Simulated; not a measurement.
Basis sets compared for In(NHMe2)H3 (C₂H₁₀InN). The state is a singlet with charge 0. Geometry PBE-D4/def2-SVP. The program on 4 threads of Arm Neoverse V1 on a shared host; times are rough, and most runs start from earlier orbitals.

Cartesian coordinates in Å:
```
In 1.5300 1.3019 -0.5650
N 0.0593 -0.4356 0.2454
C -0.6390 -1.0965 -0.8658
C -0.8516 0.0855 1.2739
H 0.7075 -1.1064 0.6805
H 0.1012 -1.5014 -1.5820
H -1.2580 -0.3493 -1.4014
H -1.3039 -1.9207 -0.5196
H -1.5231 -0.7025 1.6855
H -0.2645 0.5316 2.0993
H -1.4794 0.8846 0.8317
H 2.4415 0.2851 -1.6704
H 2.2291 1.7041 0.9960
H 0.2510 2.3197 -1.2080
```

In the def2 sets In takes a core potential; there is no spin–orbit coupling.

Binding counts from free atoms (In doublet, N quartet, C triplet, H doublet) in the same basis, without a counterpoise term.

| level | functions | energy (Eh) | HOMO (eV) | LUMO (eV) | binding per atom (eV) | wall time |
| --- | --- | --- | --- | --- | --- | --- |
| PBE-D4/def2-SVP | 118 | -326.7888 | -6.03 | -0.69 | 3.35 | 1.4 s |
| PBE-D4/def2-TZVP | 203 | -326.9491 | -6.12 | -0.95 | 3.33 | 2.1 s |
| B97M-V/def2-TZVP | 203 | -327.1342 | -6.52 | -0.91 | 3.31 | 11 s |
| PBE0-D4/def2-SVP | 118 | -326.8170 | -7.22 | 0.07 | 3.31 | 1.6 s |
| PBE0-D4/def2-TZVP (with forces) | 203 | -326.9718 | -7.29 | -0.22 | 3.29 | 4.5 s |

Problem. Estimate the rows for PBE-D4/def2-TZVPD, B97M-V/def2-TZVPD, PBE0-D4/def2-TZVPD.

Solution. 
```
             level  functions  energy (Eh)  HOMO (eV)  LUMO (eV)  binding per atom (eV)  wall time
 PBE-D4/def2-TZVPD        257    -326.9500      -6.13      -1.11                   3.33      3.4 s
 B97M-V/def2-TZVPD        257    -327.1350      -6.53      -1.05                   3.31       15 s
PBE0-D4/def2-TZVPD        257    -326.9725      -7.30      -0.41                   3.29      4.5 s
```
